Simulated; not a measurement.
Pulling on the O5–H6 bond in AlFH4O (SMILES O.[F][AlH2]) (multiplicity 1 held, fragments rigid). Energies count from the point at 0.970 Å.
Geometry at that point (charge 0, multiplicity 1):
```xyz
7

Al     0.47083    -0.55047    -0.03928
H      0.85841    -1.32912     1.27528
H      1.49780    -0.31631    -1.22497
F     -1.15617    -0.63433    -0.47517
O      0.23740     1.36781     0.53771
H     -0.70598     1.56195     0.42515
H      0.73525     2.00611     0.01000
```

Signs of static correlation in cc-pV(T+d)Z, with CASSCF(4,3), from runs.

| R (Å) | T1 of restricted CCSD | largest double amplitude of restricted CCSD | weight of the CASSCF reference in MRCISD | CASSCF natural occupations |
|---|---|---|---|---|
| 0.776 | 0.010 | 0.027 | 0.899 | 2.00 1.99 0.01 |
| 0.873 | 0.010 | 0.027 | 0.899 | 2.00 1.99 0.01 |
| 0.970 | 0.010 | 0.027 | 0.898 | 2.00 1.98 0.02 |
| 1.067 | 0.010 | 0.027 | 0.898 | 2.00 1.97 0.03 |
| 1.164 | 0.011 | 0.027 | 0.897 | 2.00 1.96 0.04 |
| 1.309 | 0.011 | 0.034 | 0.897 | 2.00 1.94 0.06 |
| 1.455 | 0.013 | … | 0.897 | 2.00 1.91 0.09 |
| 1.697 | 0.017 | 0.093 | 0.897 | 2.00 1.82 0.18 |
| 1.939 | 0.027 | 0.189 | 0.898 | 2.00 1.67 0.33 |
| 2.230 | 0.046 | 0.252 | 0.899 | 2.00 1.46 0.54 |
| 2.618 | 0.081 | … | 0.900 | 2.00 1.23 0.77 |
| 3.103 | 0.114 | 0.697 | 0.900 | 2.00 1.09 0.91 |

### Question
What belongs in the gaps?

### Answer

- 1.455, largest double amplitude of restricted CCSD: 0.066
- 2.618, largest double amplitude of restricted CCSD: 0.395

Doubts at one or more of the structures used: active orbitals that take no part (SC-NEVPT2 on CASSCF(4,3)/cc-pV(T+d)Z); a restricted determinant that unrestricted orbitals would lower (R-CCSD(T)/cc-pV(T+d)Z); other coupled-cluster roots lie near (R-CCSD(T)/cc-pV(T+d)Z); T1 above 0.05 (R-CCSD(T)/cc-pV(T+d)Z).
